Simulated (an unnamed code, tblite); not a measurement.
**Redistribution: C2H4ClF + CBr2F2 → C2H4F2 + CBr2ClF**

Species: C2H4ClF (1-chloro-2-fluoroethane) `FCCCl`, singlet; CBr2F2 (dibromodifluoromethane) `FC(F)(Br)Br`, singlet; C2H4F2 (1,2-difluoroethane) `FCCF`, singlet; CBr2ClF (dibromochlorofluoromethane) `FC(Cl)(Br)Br`, singlet. The partners trade Cl for F; both sit on C, so the bond types are kept.

Shapes, held fixed at every level: PBE0-D4/def2-TZVP. Flexible molecules stand in one conformer, not always the lowest. Programs: unnamed code, tblite 0.8.0. The zero-point and thermal change to 298 K, harmonic and unscaled (PBE0-D4/def2-TZVP), is -0.5 kJ/mol.

(1) Estimate ΔH(298 K) of this reaction.

## Answers

(1) The highest level, CCSD(T)/def2-TZVPP, gives ΔH(298 K) = +43.8 kJ/mol; the levels span +25.3 to +55.0. The column of differences is taken from that level and isn't an error. No measured value is set beside it here. Relativity is left out for Br. Outer-core shells of Br are correlated, in sets that cover them unevenly. Core time is wall time times threads, on shared x86 and Arm servers, and rough.

```csv
level,kind,ΔH(298 K) (kJ/mol),less CCSD(T)/def2-TZVPP,core time (sum over the molecules)
GFN1-xTB,semi-empirical,+25.3,-18.5,–
HF/def2-SVP,Hartree–Fock,+55.0,+11.2,–
PBE-D4/def2-TZVPP,GGA,+42.2,-1.6,21 s
r2SCAN-D4/def2-TZVPP,meta-GGA,+47.9,+4.1,44 s
wB97X-V/def2-TZVPP,range-separated hybrid,+45.6,+1.8,72 s
CCSD(T)/def2-SVP,coupled cluster or CI,+48.2,+4.4,51 s
CCSD/def2-TZVPP,coupled cluster or CI,+45.2,+1.4,–
CCSD(T)/def2-TZVPP,coupled cluster or CI,+43.8,0.0,13 min
```

Run times: 33 timed runs behind this, on 1 to 4 threads of various Arm Neoverse and Intel Xeon processors (where recorded). Among them: PBE0-D4/def2-TZVP vibrational analysis in the unnamed code (4 runs, 5 to 8 atoms), 27 to 84 s each on 4 threads. Some hosts were shared with other jobs. The unnamed code was a development build.
